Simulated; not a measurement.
Results of a calculation; reference values are marked as such.
Correlation energies from several functionals, in hartree. Species: Hg2+ [Xe] 4f14 5d10; Cm+ [Rn] 5f7 7s2. Code: a radial shooting solver on a logarithmic mesh with Libxc functionals. Model: non-relativistic Kohn-Sham, exchange-only B88, spin-polarised, spherical densities, point nucleus. Every spin shell is full or empty, so the densities are truly spherical. Functionals are evaluated on that one density, not self-consistently.

functional,Hg2+,Cm+
PW92,-8.2411,-10.088
PZ,-8.2476,-10.093
Wigner,-4.2431,-5.0560
PBE,-4.8550,-6.0093
PBEsol,-5.4289,-6.7076
LYP,-4.2857,-5.1876
AM05,-7.7694,-9.5407
OP (B88),-4.2126,-5.0938
TPSS,-4.8526,-6.0072
revTPSS,-4.8912,-6.0547
SCAN,-4.8756,-6.0812
B95,-6.0252,-7.5183

Timing: of two timed runs behind this, the shorter needed 0.39 s of wall time and the longer 0.49 s, on one thread (processor not recorded).
